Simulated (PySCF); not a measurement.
Isomers of C9H11N, mass 133.089 u with the commonest isotopes. Method used: PBE0-D3(BJ)/def2-SVP geometry optimisation, gas phase in PySCF. One conformer each, none proved a minimum here; rigid rotors.

Task: Order these by radius of gyration √(Σ m r²/M), largest first.
A. `[cH:1]1[cH:2][cH:3][c:4]([CH:5]2[CH2:6][CH2:7][CH2:8]2)[n:9][cH:10]1` with C3–C4–C5–C6 -127°, C4–C5–C6–C7 -140°, C5–C6–C7–C8 19°, C6–C7–C8–C5 -19°, C4–C5–C8–C7 140°
B. `[CH:1]#[C:2][C:3]([CH3:4])([CH3:5])[n:6]1[cH:7][cH:8][cH:9][cH:10]1` with C2–C3–N6–C7 -179°
C. `[cH:1]1[cH:2][c:3]([CH:4]2[CH2:5][CH2:6][CH2:7]2)[cH:8][cH:9][n:10]1` with C2–C3–C4–C5 54°, C3–C4–C5–C6 -143°, C4–C5–C6–C7 19°, C5–C6–C7–C4 -19°, C3–C4–C7–C6 143°
D. `[CH2:1]=[CH:2][c:3]1[cH:4][cH:5][cH:6][c:7]([NH:8][CH3:9])[cH:10]1` with C1–C2–C3–C4 0°, C6–C7–N8–C9 -173°
E. `[CH2:1]=[N:2][c:3]1[cH:4][cH:5][c:6]([CH2:7][CH3:8])[cH:9][cH:10]1` with C1–N2–C3–C4 42°, C5–C6–C7–C8 -87°

Result: E (2.467 Å), D (2.409 Å), C (2.355 Å), A (2.308 Å), B (2.169 Å).

Task: Order these by rotational constant C, largest first.
A. `[cH:1]1[cH:2][c:3]([CH:4]2[CH2:5][CH2:6][CH2:7]2)[cH:8][cH:9][n:10]1` with C2–C3–C4–C5 54°, C3–C4–C5–C6 -143°, C4–C5–C6–C7 19°, C5–C6–C7–C4 -19°, C3–C4–C7–C6 143°
B. `[CH2:1]=[CH:2][c:3]1[cH:4][cH:5][cH:6][c:7]([NH:8][CH3:9])[cH:10]1` with C1–C2–C3–C4 0°, C6–C7–N8–C9 -173°
C. `[H]/[N:10]=[CH:9]/[C:8]1=[CH:7][C:4]([CH2:5][CH3:6])=[CH:3][C:2]1=[CH2:1]` with C3–C4–C5–C6 1°, C7–C8–C9–N10 180°
D. `[CH:1]#[C:2][C:3]([CH3:4])([CH3:5])[n:6]1[cH:7][cH:8][cH:9][cH:10]1` with C2–C3–N6–C7 -179°
E. `[cH:1]1[cH:2][cH:3][c:4]([CH:5]2[CH2:6][CH2:7][CH2:8]2)[n:9][cH:10]1` with C3–C4–C5–C6 -127°, C4–C5–C6–C7 -140°, C5–C6–C7–C8 19°, C6–C7–C8–C5 -19°, C4–C5–C8–C7 140°

Result: D (884.2 MHz), E (754.4 MHz), A (723.4 MHz), B (655.9 MHz), C (625.1 MHz).

Task: Order these by out-of-plane moment Σ m c² = (Ia + Ib − Ic)/2, smallest first.
A. `[H]/[N:10]=[CH:9]/[C:8]1=[CH:7][C:4]([CH2:5][CH3:6])=[CH:3][C:2]1=[CH2:1]` with C3–C4–C5–C6 1°, C7–C8–C9–N10 180°
B. `[CH2:1]=[N:2][c:3]1[cH:4][cH:5][c:6]([CH2:7][CH3:8])[cH:9][cH:10]1` with C1–N2–C3–C4 42°, C5–C6–C7–C8 -87°
C. `C[C@H]1CC2=C1C=CC(N)=C2`
D. `[CH3:1][C:2]([CH3:3])=[N:4][c:5]1[cH:6][cH:7][cH:8][cH:9][cH:10]1` with C2–N4–C5–C6 112°
E. `[CH2:1]=[CH:2][c:3]1[cH:4][cH:5][cH:6][c:7]([NH:8][CH3:9])[cH:10]1` with C1–C2–C3–C4 0°, C6–C7–N8–C9 -173°
F. `[cH:1]1[cH:2][c:3]([CH:4]2[CH2:5][CH2:6][CH2:7]2)[cH:8][cH:9][n:10]1` with C2–C3–C4–C5 54°, C3–C4–C5–C6 -143°, C4–C5–C6–C7 19°, C5–C6–C7–C4 -19°, C3–C4–C7–C6 143°
G. `[CH:1]#[C:2][C:3]([CH3:4])([CH3:5])[n:6]1[cH:7][cH:8][cH:9][cH:10]1` with C2–C3–N6–C7 -179°

Result: E (1.78 u·Å²), A (3.14 u·Å²), C (18.04 u·Å²), B (33.33 u·Å²), F (39.35 u·Å²), D (48.13 u·Å²), G (54.48 u·Å²).

| SMILES | point group | Ia (u·Å²) | Ib (u·Å²) | Ic (u·Å²) | κ | μa (D) | μb (D) | μc (D) |
| --- | --- | --- | --- | --- | --- | --- | --- | --- |
| c1cc(C2CCC2)ccn1 | Cs | 133.90 | 643.39 | 698.59 | -0.96 | 2.71 | 0.46 | 0.01 |
| c1ccc(C2CCC2)nc1 | Cs | 136.24 | 611.89 | 669.89 | -0.95 | 1.20 | 1.27 | 0.00 |
| C[C@H]1Cc2cc(N)ccc21 | C1 | 150.39 | 563.66 | 677.97 | -0.88 | 1.28 | 0.38 | 0.74 |
| C=Cc1cccc(NC)c1 | near Cs | 208.20 | 565.86 | 770.50 | -0.73 | 2.20 | 0.44 | 0.34 |
| C=Nc1ccc(CC)cc1 | C1 | 132.34 | 711.09 | 776.78 | -0.96 | 0.71 | 1.19 | 0.79 |
| CC(C)=Nc1ccccc1 | C1 | 149.94 | 647.30 | 700.98 | -0.95 | 1.36 | 1.08 | 1.45 |
| C#CC(C)(C)n1cccc1 | Cs | 215.65 | 464.89 | 571.58 | -0.72 | 2.16 | 0.82 | 0.00 |
| [H]/N=C/C1=CC(CC)=CC1=C | Cs | 151.82 | 662.97 | 808.51 | -0.90 | 1.13 | 1.17 | 0.00 |

Run times: 8 timed runs behind this (PBE0-D3(BJ)/def2-SVP geometry optimisation; inputs of 21 atoms) took 82 s to 4.5 min of wall time each (median 3.4 min), on one thread of Arm Neoverse N1 (where recorded). Some hosts were shared with other jobs, which can slow a run.
